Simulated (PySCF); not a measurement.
**A survey of 19F NMR shifts**

One conformer, no relativistic terms, averaged over atoms made equivalent by symmetry, fast rotation or ring inversion, isolated molecule. GIAO PBE0/pcSseg-1 shieldings; geometry: GFN2-xTB; PySCF 2.14.0 with density-fitted response routines.

Shieldings were converted by a linear fit to measured shifts: 19F (scatter 6.0 ppm rms, 7.0 ppm with the 5 outliers that the fit left out vs CFCl3, solution or neat liquid, with a term for F on sp3 carbon). A few per cent of atoms miss by over 2 rms, more outside the fitted compound classes.

Task: Give the 19F shifts of `C=CC(F)(F)C(F)(F)F`.

Result: 
```json
{"compound": "[CH2:1]=[CH:2][C:3]([F:4])([F:5])[C:6]([F:7])([F:8])[F:9]", "environment": "F7/8/9: fluorine of a CF3 group (×3)", "δ (ppm)": "-82.2"}
{"compound": "[CH2:1]=[CH:2][C:3]([F:4])([F:5])[C:6]([F:7])([F:8])[F:9]", "environment": "F4/5: fluorine of a CF2 group (×2)", "δ (ppm)": "-120.3"}
```

Task: Order these by 19F shift, lowest first.
A. CSC/P=C(\C)F
B. CC[P@@]1(=O)CCC[C@@H](F)C1
C. FC(F)[SiH3]
D. F[C@@](Cl)(C[SiH3])[SiH2]C(Cl)Cl
E. C[SiH2][SiH2]/C(=C\F)[SiH2]C#N

Result: B (-182.6 ppm, fluorine on an sp3 carbon), C (-125.1 ppm, fluorine of a CF2 group), D (-114.2 ppm, fluorine on an sp3 carbon), E (-45.7 ppm, vinylic fluorine), A (-16.8 ppm, fluorine bonded to C).

Cost: 6 timed runs behind this (PBE0/pcSseg-1 NMR shielding; inputs of 8 to 24 atoms) took 5.6 to 92 s of wall time each (median 49 s), on one thread of Arm Neoverse V1 or Intel Xeon at 2.7 GHz (where recorded). Some hosts were shared with other jobs.
